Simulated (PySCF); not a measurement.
# Structure from 2D NMR

Compound of formula C₄H₉NOSi. Correlations simulated from computed shifts and the bond graph:

HSQC (one-bond C–H):
```csv
δH,δC
6.47,141.8
6.45,139.1
5.98,139.1
2.06,24.3
```

COSY cross peaks (H two or three bonds apart, from the bond graph; peaks can be absent where the dihedral angle is near 90°):
```csv
δH,δH
6.47,6.45
6.47,5.98
6.47,5.09
6.45,5.98
```

HMBC (two and three bonds, from the bond graph):
```csv
δH,δC
6.47,139.1
6.45,141.8
5.98,141.8
5.09,"177.9, 141.8, 139.1"
2.06,177.9
```

Carbons without hydrogens: δ 177.9.

- σ from GIAO-PBE0/pcSseg-1
- GFN2-xTB geometry
- code: PySCF 2.14
- single conformer, gas phase, non-relativistic Hamiltonian, rapidly exchanging positions averaged

Shifts are taken against calculated references (same method and geometry level): ¹H (σref 31.72), ¹³C (σref 186.93) vs TMS.

Exchangeable hydrogens are left out of these lists.

**Question.** Which molecule is this?

**Answer.** `C(=C)[SiH2]NC(C)=O`.

Atom-mapped SMILES (the numbers label the heavy atoms): `[CH2:1]=[CH:2][SiH2:3][NH:4][C:5]([CH3:6])=[O:7]`. Each H is labelled by its parent atom. Ha(C1) is cis to Si3; Hb(C1) is trans to Si3.

δC 177.9 is C5, an amide carbonyl carbon. δC 141.8 is C2, an alkene CH (δH 6.47). δC 139.1 is C1, a terminal =CH2 carbon (δH 6.45, 5.98). δC 24.3 is C6, a methyl carbon α to a carbonyl (δH 2.06). HMBC from δH 5.09 reaches the proton-free carbon C5. HMBC from δH 2.06 reaches the proton-free carbon C5. COSY links 6.47–6.45, 6.47–5.98, 6.47–5.09, 6.45–5.98.

The data come from this structure; uniqueness wasn't tested.

OH/NH shifts are gas-phase values; hydrogen bonding in solution moves them, usually downfield. Shifts are as computed. Against solution values, carbons near 30 ppm lie about +3 ppm off and those near 130 ppm about +5 ppm. Of 1211 compounds with measured shifts, 218 miss one by over three times the rms of a fit or turn the order of signals round; such compounds aren't used in these exercises. Hydrogen bonding in solution deshields acid and N–H amide carbonyl carbons by as much as 10 ppm beyond these values.

Timing: the PBE0/pcSseg-1 NMR shielding run behind this (16 atoms in its input) took 43 s of wall time on one thread of Arm Neoverse N1, with a peak memory of 0.76 GiB. The host was shared with other jobs.
